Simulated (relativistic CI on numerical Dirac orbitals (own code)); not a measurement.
Inner-shell lines of Mt⁹⁸⁺

Calculated at this level of theory: Dirac-Coulomb-Breit CI, orbitals from a KLI potential per configuration, model QED (radiative potential, 1s self-energy scaled to tabulated hydrogen-like ionisation energies), valence Slater integrals scaled by 0.85 (own radial code, finite nucleus).

Configuration list (outside the closed core 1s2 2p6): 2s²3s, 2s3s3p, 2s3s4p, 2s²3p, 2s3p4p, 2s3p². Levels of other configurations are missing.

The table holds the strongest lines. The upper levels have an inner-shell vacancy. Auger decay, open to those above the ionisation limit, is not computed, and radiative decays to configurations outside the model are missing too. Absolute energies can be off by a few tenths of a per cent, and at this charge the scaling can make term splittings too narrow, so close lines can change order. LS names give the leading component, which can be well under half, for lower levels too. Brackets number the levels in order of energy.

```csv
E (eV),Upper,Lower,A (s⁻¹),gA (s⁻¹)
27974.4,2s3s3p ⁴P°1/2 [4],2s²3s ²S1/2 [1],1.17e+15,2.34e+15
27990.2,2s3s3p ⁴P°3/2 [5],2s²3s ²S1/2 [1],2.87e+15,1.15e+16
28002.5,2s3p² ⁴P1/2 [7],2s²3p ²P°1/2 [2],4.52e+15,9.05e+15
28004.9,2s3p² ⁴P3/2 [12],2s²3p ²P°3/2 [3],1.91e+15,7.62e+15
28013.0,2s3p² ²D5/2 [13],2s²3p ²P°3/2 [3],2.99e+15,1.79e+16
28013.7,2s3p² ²P1/2 [14],2s²3p ²P°3/2 [3],3.02e+15,6.03e+15
28028.1,2s3p² ²D3/2 [15],2s²3p ²P°3/2 [3],1.12e+15,4.47e+15
28056.3,2s3s3p ²P°1/2 [6],2s²3s ²S1/2 [1],1.95e+15,3.89e+15
30654.3,2s3p² ²P1/2 [14],2s²3p ²P°1/2 [2],1.72e+15,3.44e+15
30664.2,2s3s3p ²P°3/2 [9],2s²3s ²S1/2 [1],1.50e+15,6.00e+15
30668.7,2s3p² ²D3/2 [15],2s²3p ²P°1/2 [2],1.60e+15,6.40e+15
30678.9,2s3p² ⁴P5/2 [16],2s²3p ²P°3/2 [3],4.38e+14,2.63e+15
30693.7,2s3p² ²P3/2 [17],2s²3p ²P°3/2 [3],2.56e+15,1.02e+16
30696.0,2s3s3p ²P°1/2 [10],2s²3s ²S1/2 [1],1.53e+15,3.05e+15
30715.8,2s3p² ²S1/2 [18],2s²3p ²P°3/2 [3],1.29e+15,2.58e+15
36675.2,2s3p4p ⁴D3/2 [22],2s²3p ²P°1/2 [2],1.06e+15,4.22e+15
36707.3,2s3s4p ⁴P°3/2 [19],2s²3s ²S1/2 [1],1.13e+15,4.54e+15
36727.4,2s3p4p ²D5/2 [33],2s²3p ²P°3/2 [3],1.10e+15,6.60e+15
37779.0,2s3p4p ²D3/2 [32],2s²3p ²P°1/2 [2],6.34e+14,2.53e+15
37812.7,2s3p4p ²D5/2 [40],2s²3p ²P°3/2 [3],8.65e+14,5.19e+15
```

The run behind this took 0.34 s (wall time) on one thread (processor not recorded).
